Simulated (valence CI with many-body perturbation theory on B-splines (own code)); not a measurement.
From CI to CI+MBPT in Fl LXXXII

Calculated by configuration interaction combined with many-body perturbation theory (CI+MBPT): five valence electrons over a frozen Dirac-Fock core [Ar] 3d10, radial functions for each j: 9 s, 9 p, 8 d, 6 f, 3 g, 1 h, with the one-electron correlation potential Σ1, the two-electron term Σ2, the three-electron term Σ3, Breit, model QED; selected CI, second order for the rest (own B-spline code, finite nucleus).

The last digits are not significant, and no measured levels were compared; by estimate large intervals hold to a few tenths of a per cent, small ones and those within an open d or f shell to about a per cent. Among the levels kept, up to 620 cm⁻¹ of a level comes from second order outside the variational space, and about a tenth of that is noise between levels of different J, which matters for small intervals. The start configuration was taken from a lighter ion of the sequence.

Each rung adds one term. CI alone is the Dirac-Coulomb CI over the frozen core; QED comes last and gives the full result, which names the levels. Energies are above (4s^2 4p1/2^2 4p3/2) J=3/2 on the same rung, in eV.

Levels are named by their leading jj configuration (3d3/2^4 stands for four electrons in 3d with j = 3/2), which in mixed levels can hold well under half, so a name can repeat and another be missing. Letters in brackets count levels of one name in rising energy.

```csv
Level,CI alone,Σ1,Σ2,Σ3,Breit,QED,Full
(4s^2 4p1/2^2 4d3/2) J=3/2,310.2,-0.50,-0.35,0.00,-0.06,-2.22,307.1
(4s^2 4p1/2^2 4d5/2) J=5/2,512.9,-0.18,-0.96,-0.01,-2.88,-1.86,507.0
(4s^2 4p1/2^2 4f5/2) J=5/2,840.3,-0.31,-0.98,-0.32,-3.99,-2.37,832.3
(4s^2 4p1/2^2 4f7/2) J=7/2,906.4,-0.07,-0.90,-0.37,-5.84,-2.17,897.0
(4s^2 4p1/2 4p3/2^2) J=3/2,1055.6,+0.98,+0.92,+0.05,-11.47,-0.03,1046.1
(4s^2 4p1/2 4p3/2^2) J=5/2,1064.9,+0.98,+0.83,+0.01,-11.76,-0.04,1054.9
(4s^2 4p1/2 4p3/2^2) J=1/2,1077.4,+0.98,+0.72,-0.01,-11.33,-0.04,1067.7
(4s 4p1/2^2 4p3/2^2) J=5/2,1274.1,+0.64,+0.67,+0.13,-5.04,-6.15,1264.4
(4s 4p1/2^2 4p3/2^2) J=1/2,1302.3,+0.63,+0.21,+0.06,-4.84,-6.03,1292.4
(4s 4p1/2^2 4p3/2^2) J=3/2,1304.3,+0.62,-0.09,+0.07,-5.35,-5.83,1293.8
(4s^2 4p1/2 4p3/2 4d3/2) J=5/2 [a],1363.3,+0.48,+0.63,+0.07,-11.92,-2.27,1350.3
(4s^2 4p1/2 4p3/2 4d3/2) J=3/2 [a],1365.3,+0.48,+0.50,+0.07,-11.67,-2.32,1352.4
(4s^2 4p1/2 4p3/2 4d3/2) J=1/2 [a],1365.2,+0.48,+0.58,+0.08,-11.50,-2.27,1352.5
(4s^2 4p1/2 4p3/2 4d3/2) J=7/2,1373.6,+0.48,+0.58,+0.04,-12.27,-2.25,1360.2
(4s^2 4p1/2 4p3/2 4d3/2) J=5/2 [b],1402.1,+0.48,-0.61,-0.02,-11.86,-2.29,1387.8
(4s^2 4p1/2 4p3/2 4d3/2) J=3/2 [b],1406.7,+0.50,-1.08,-0.03,-11.32,-2.57,1392.2
(4s^2 4p1/2 4p3/2 4d3/2) J=1/2 [b],1407.8,+0.49,-0.87,-0.02,-11.38,-2.41,1393.6
(4s^2 4p1/2 4p3/2 4d5/2) J=7/2 [a],1550.5,+0.80,+0.59,+0.09,-14.39,-1.89,1535.6
(4s^2 4p1/2 4p3/2 4d5/2) J=9/2,1561.4,+0.80,+0.53,+0.04,-14.91,-1.90,1545.9
(4s^2 4p1/2 4p3/2 4d5/2) J=3/2 [a],1564.4,+0.80,+0.08,+0.06,-14.28,-1.91,1549.2
(4s^2 4p1/2 4p3/2 4d5/2) J=5/2 [a],1568.2,+0.80,+0.12,+0.04,-14.58,-1.90,1552.7
(4s 4p1/2^2 4p3/2 4d3/2) J=5/2 [a],1580.6,+0.13,+0.47,+0.14,-4.96,-8.42,1568.0
(4s^2 4p1/2 4p3/2 4d5/2) J=5/2 [b],1584.3,+0.80,-0.69,-0.01,-14.28,-1.94,1568.2
(4s 4p1/2^2 4p3/2 4d3/2) J=3/2 [a],1581.4,+0.13,+0.37,+0.15,-4.77,-8.41,1568.8
(4s 4p1/2^2 4p3/2 4d3/2) J=1/2 [a],1582.0,+0.13,+0.43,+0.16,-4.51,-8.43,1569.8
(4s^2 4p1/2 4p3/2 4d5/2) J=7/2 [b],1588.5,+0.80,-0.50,-0.03,-14.76,-1.90,1572.1
(4s^2 4p1/2 4p3/2 4d5/2) J=3/2 [b],1592.6,+0.80,-0.27,-0.05,-14.23,-1.90,1576.9
(4s 4p1/2^2 4p3/2 4d3/2) J=7/2,1591.4,+0.14,+0.41,+0.11,-5.30,-8.43,1578.4
(4s^2 4p1/2 4p3/2 4d5/2) J=1/2,1594.2,+0.80,-0.46,-0.05,-14.00,-1.93,1578.6
(4s 4p1/2^2 4p3/2 4d3/2) J=3/2 [b],1608.2,+0.13,-0.19,+0.09,-5.17,-8.23,1594.9
(4s 4p1/2^2 4p3/2 4d3/2) J=5/2 [b],1615.8,+0.13,-0.48,+0.05,-5.19,-8.29,1602.0
```

The middle columns are the shifts that each term adds.

How does the ionisation energy move along the ladder, and which term matters most?

CI alone 6921.5, + Σ1 6923.3, + Σ2 6924.3, + Σ3 6923.8, + Breit 6916.5, + QED 6914.6 eV. The largest step is Breit, -7.3 eV.

Cost: the calculation behind this took 4 min of wall time on one thread of Arm Neoverse V1. The host was shared, so the time is rough.
